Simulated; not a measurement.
**What each rung costs, and what it gives**

Saddle point of C2H8GaN, singlet (C₂H₈GaN ([CH3][NH][GaH][CH3]) → CH₃Ga ([CH3][Ga]) + CH₅N ([CH3][NH2]); bonds formed: N2–H4; bonds broken: Ga1–N2, Ga1–H4), PBE0-D4/def2-TZVP structure:

Ga1  (-0.978, -0.810, 1.046)
N2  (0.928, -0.659, 0.421)
C3  (1.638, 0.281, -0.431)
H4  (0.465, -0.641, 1.864)
C5  (-2.100, 0.265, -0.195)
H6  (1.488, -1.479, 0.629)
H7  (1.020, 1.166, -0.591)
H8  (1.850, -0.155, -1.416)
H9  (2.589, 0.605, 0.003)
H10  (-3.134, 0.348, 0.140)
H11  (-1.679, 1.272, -0.282)
H12  (-2.086, -0.193, -1.188)
(Å)

Barriers are electronic and count from the start structure reached by relaxing down the imaginary mode.

Basis: as named in each row; cores frozen in the correlated methods. Filled d shells of the heavier atoms are correlated. The def2 sets are not built for correlating such inner shells, so the correlated values are less sure here. B3LYP uses VWN-RPA correlation. Extrapolation: Hartree–Fock as exp(−7.88 √X), correlation as X^−2.97.

Times are rough, for one single point on 8 threads of a shared host (Arm Neoverse V1).

The estimate by CCSD(T) at an estimated basis limit (MP2 extrapolated from triple and quadruple zeta, plus CCSD(T) − MP2 in triple zeta) is 252.7 kJ/mol.

| method | basis | time (s) | barrier (kJ/mol) | method less estimate |
| --- | --- | --- | --- | --- |
| HF | STO-3G | under 1 | 449.7 | 196.9 |
| SPW92 | def2-SVP | under 1 | 209.2 | -43.6 |
| B3LYP-D4 | 6-31G | under 1 | 250.2 | -2.6 |
| PBE-D4 | def2-SVP | under 1 | 212.8 | -39.9 |
| PBE0-D4 | def2-SVP | under 1 | 246.5 | -6.3 |
| SPW92 | def2-TZVPP | under 1 | 209.9 | -42.8 |
| PBE-D4 | STO-3G | 1 | 308.3 | 55.6 |
| PBE-D4 | def2-TZVPP | 1 | 213.4 | -39.4 |
| BLYP-D4 | def2-TZVPP | 1 | 215.0 | -37.7 |
| B3LYP-D4 | def2-TZVPP | 2 | 241.5 | -11.2 |
| BHLYP-D4 | def2-TZVPP | 2 | 279.2 | 26.5 |
| PBE0-D4 | def2-TZVPP | 2 | 245.7 | -7.0 |
| CAM-B3LYP-D4 | def2-TZVPP | 2 | 263.6 | 10.8 |
| wB97M-V | def2-SVP | 2 | 260.4 | 7.7 |
| r2SCAN-D4 | def2-TZVPP | 3 | 235.5 | -17.2 |
| r2SCAN0-D4 | def2-TZVPP | 3 | 258.3 | 5.5 |
| PBE-QIDH | def2-TZVPP | 3 | 267.5 | 14.8 |
| B2PLYP | def2-TZVPP | 4 | 249.5 | -3.3 |
| RPA on PBE | def2-TZVPP | 4 | 247.9 | -4.8 |
| wB97X-V | def2-TZVPP | 4 | 274.3 | 21.6 |
| CCSD(T) | def2-SVP | 6 | 261.2 | 8.4 |
| wB97M-V | def2-TZVPP | 6 | 261.1 | 8.3 |
| B97M-V | def2-TZVPP | 6 | 247.7 | -5.0 |
| MP2 | def2-QZVPP | 18 | 255.1 | 2.4 |
| CCSD(T) | def2-TZVPP | 110 | 257.1 | 4.4 |

All methods are single points on the PBE0-D4 structures.

No T1 diagnostic of these runs exceeds 0.016. The restricted Hartree–Fock reference is unstable towards an unrestricted one at one or more of these structures.

Labels in which every atom is bracketed show which atoms are joined, not bond orders.
